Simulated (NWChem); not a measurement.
Species: AlH5SO3; SMILES of its parts S.[OH][Al]([OH])[OH]

```xyz
10

Al    -0.1196    -0.5736    -0.0291
O      1.1965    -0.7224     1.0895
H      1.0213    -1.1041     1.9640
O     -1.6419    -1.2311     0.4477
H     -2.3732    -1.2913    -0.1855
O      0.3573    -0.4268    -1.7167
H      0.9545    -1.0841    -2.1093
S     -0.1559     1.9993    -0.1074
H      0.9932     1.8269     0.6103
H      0.4198     1.4603    -1.2497
```
Atoms are numbered in this order, from 1.

All runs: NWChem. Pople sets run with spherical d functions. The geometry was optimised at PBE-D3(BJ)/def2-SVP. Atomic charges in e: unrestrained fits to the electrostatic potential beside Mulliken populations; buried atoms are poorly determined by the fit.

For level Hartree-Fock/6-31G*:

* **ESP Al1**: 1.41
* **Mulliken Al1**: 1.40
* **ESP O2**: -0.99
* **Mulliken O2**: -0.97
* **ESP O4**: -0.98
* **Mulliken O4**: -0.95
* **ESP O6**: -0.95
* **Mulliken O6**: -0.99
* **Mulliken S8**: -0.30

Task: What are these values for level B3LYP/def2-SVP?

Result: The ESP Al1 is 1.13 and the Mulliken Al1 is 0.75. The ESP O2 is -0.85 and the Mulliken O2 is -0.49. The ESP O4 is -0.84 and the Mulliken O4 is -0.47. The ESP O6 is -0.82, the Mulliken O6 is -0.51 and the Mulliken S8 is -0.11.
